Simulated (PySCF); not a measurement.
NICS in rings of unrelated molecules.

NICS = −σ at a ghost point: NICS(0) at the centroid of the ring atoms, NICS(1) 1 Å to either side along the normal of their mean plane, zz for the tensor component along that normal. Level: GIAO PBE0/pcSseg-1 (PySCF, non-relativistic, gas phase) on the GFN2-xTB geometries, one conformer each. Atom numbers follow the mapped SMILES.

Problem. Order these rings by mean NICS(1)zz, lowest (most negative) first (ppm).
A. ring C4–C5–C6–C7–C8–C9 in `[O:1]=[C:2]([Cl:3])[c:4]1[cH:5][cH:6][cH:7][cH:8][c:9]1[C:10](=[O:11])[Cl:12]`
B. ring C4–C5–C6 in `[CH3:1][NH:2][CH2:3][C@@H:4]1[CH2:5][C@H:6]1[CH3:7]`
C. ring C5–C6–C7–C8–C9–C10 in `[CH3:1][C@@:2]1([F:3])[CH2:4][c:5]2[cH:6][cH:7][cH:8][cH:9][c:10]21`
D. ring C2–C3–C4–C5–C6–C7 in `[NH2:1][CH:2]1[CH2:3][CH2:4][CH2:5][CH2:6][CH2:7]1`
E. ring N2–C3–C4–N5–P7 in `[CH3:1][N:2]1[CH:3]=[CH:4][N:5]([CH3:6])[P:7]1[NH2:8]`
F. ring C2–C3–C4–C5–S6 in `[CH3:1][c:2]1[cH:3][cH:4][cH:5][s:6]1`
G. ring C4–C5–C6 in `[CH2:1]=[C:2]=[P:3][CH:4]1[CH2:5][CH2:6]1`

Solution. C (-28.0), A (-26.6), F (-25.1), G (-23.0), B (-21.7), E (-6.4), D (2.3).

| SMILES | ring | NICS(0) | NICS(1) | NICS(1)zz | HOMA | rms pucker (Å) | ring atoms with four or more neighbours |
| --- | --- | --- | --- | --- | --- | --- | --- |
| C[C@@]1(F)Cc2ccccc21 | 6-membered carbocycle; formal bonds all aromatic | -8.7 | -11.2 | -28.0 | 0.97 | 0.00 | 0 |
| O=C(Cl)c1ccccc1C(=O)Cl | 6-membered carbocycle; formal bonds all aromatic | -9.2 | -11.1 | -26.6 | 0.99 | 0.00 | 0 |
| Cc1cccs1 | 5-membered ring with S; formal bonds all aromatic | -11.9 | -10.7 | -25.1 | 0.75 | 0.00 | 0 |
| C=C=PC1CC1 | 3-membered carbocycle; formal bonds all single | -43.9 | -8.6 | -23.0 | – | 0.00 | 3 |
| CNC[C@@H]1C[C@H]1C | 3-membered carbocycle; formal bonds all single | -43.7 | -8.5 | -21.7 | – | 0.00 | 3 |
| CN1C=CN(C)P1N | 5-membered ring with 2 N and P; formal bonds 1 double, 4 single | -7.6 | -3.8 | -6.4 | – | 0.00 | 0 |
| NC1CCCCC1 | 6-membered carbocycle; formal bonds all single | -3.0 | -2.7 | 2.3 | – | 0.24 | 6 |

NICS(0) gives another order. The isotropic NICS(1) gives the same order. HOMA uses Krygowski's 1993 parameters; it is left out where a ring has a four-coordinate atom, a triple bond, no multiple bond or a kind of bond without parameters. NICS(1) and NICS(1)zz are means over the two faces.

Time and hardware: 7 timed runs behind this (PBE0/pcSseg-1 NMR shielding; inputs of 12 to 20 atoms) took 11 s to 3.7 min of wall time each (median 43 s), on one thread of various AMD EPYC and Intel Xeon processors (where recorded). Some machines were shared, so the times are rough.
